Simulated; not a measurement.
All-electron atom: Rn I in [Rn]. Calculated with a radial shooting solver on a logarithmic mesh with Libxc functionals: scalar-relativistic Kohn-Sham, LDA (Slater exchange, VWN5 correlation), spin-polarised, spherical densities, finite nucleus; Fermi nuclear charge, rms radius 5.6915 fm.

Unscreened Slater integrals over Kohn-Sham orbitals (hartree). They are taken over the spin-up orbitals. Empty in this configuration: 7s.

F0(6p,6p): 0.36514
F2(6p,6p): 0.19498
F0(6p,6s): 0.41057
G1(6p,6s): 0.24598
F0(6p,5d): 0.45604
F2(6p,5d): 0.13854
G1(6p,5d): 0.045758
G3(6p,5d): 0.040757
F0(6p,5p): 0.46609
F2(6p,5p): 0.11052
G0(6p,5p): 0.018096
G2(6p,5p): 0.024593
F0(6p,7s): 0.18241
G1(6p,7s): 0.018301
F0(6s,6s): 0.48453
F0(6s,5d): 0.57569
G2(6s,5d): 0.10806
F0(6s,5p): 0.59555
G1(6s,5p): 0.047543
F0(6s,7s): 0.18652
G0(6s,7s): 0.0057943
F0(5d,5d): 0.83631
F2(5d,5d): 0.44085
F4(5d,5d): 0.29728
F0(5d,5p): 0.91697
F2(5d,5p): 0.47193
G1(5d,5p): 0.58228
G3(5d,5p): 0.36476
F0(5d,7s): 0.19155
G2(5d,7s): 0.0049189
F0(5p,5p): 1.0318
F2(5p,5p): 0.55675
F0(5p,7s): 0.19277
G1(5p,7s): 0.0026807
F0(7s,7s): 0.14354

Run time: the run behind this took 6.5 s (wall time) on one thread (processor not recorded).
